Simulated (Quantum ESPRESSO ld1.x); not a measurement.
Values are calculated unless marked as measured or tabulated.
Species: Nb28+. Configuration: [Ne] 3s2 3p1 (the NIST ground configuration). Code: ld1.x of Quantum ESPRESSO 7.5. Model: scalar-relativistic Kohn-Sham, LDA (Slater exchange, Perdew-Wang correlation), spin-polarised, spherical densities, point nucleus; open shells are filled with parallel spins first.

Normalised radial functions P(r) = r R(r), r in bohr:

r,3p up,3d down
0.003171,0.0116,0.0001
0.004032,0.0178,0.0002
0.005125,0.0275,0.0003
0.006464,0.0415,0.0006
0.008217,0.0634,0.0012
0.01045,0.0961,0.0024
0.01328,0.1441,0.0046
0.01688,0.2130,0.0089
0.02129,0.3051,0.0168
0.02706,0.4317,0.0316
0.0344,0.5907,0.0587
0.04374,0.7733,0.1063
0.05516,0.9480,0.1836
0.07012,1.0783,0.3120
0.08914,1.0825,0.5069
0.1133,0.8734,0.7793
0.1441,0.3911,1.1187
0.1817,-0.3085,1.4633
0.2309,-1.1087,1.7406
0.2936,-1.6992,1.8130
0.3732,-1.8117,1.5972
0.4707,-1.4351,1.1543
0.5984,-0.8125,0.6322
0.7607,-0.3111,0.2454
0.967,-0.0739,0.0615
1.229,-0.0097,0.0089
1.55,-0.0007,0.0007
1.971,0.0000,0.0000

3p up: eigenvalue -1458.4 eV, 1 radial node at r = 0.165 bohr, <r> = 0.371 bohr, 90 % of the charge inside 0.548 bohr. 3d down (empty): eigenvalue -1342.7 eV, 0 radial nodes, <r> = 0.329 bohr, 90 % of the charge inside 0.501 bohr.

The calculation behind this needed 0.77 s of wall time on one thread (processor not recorded).
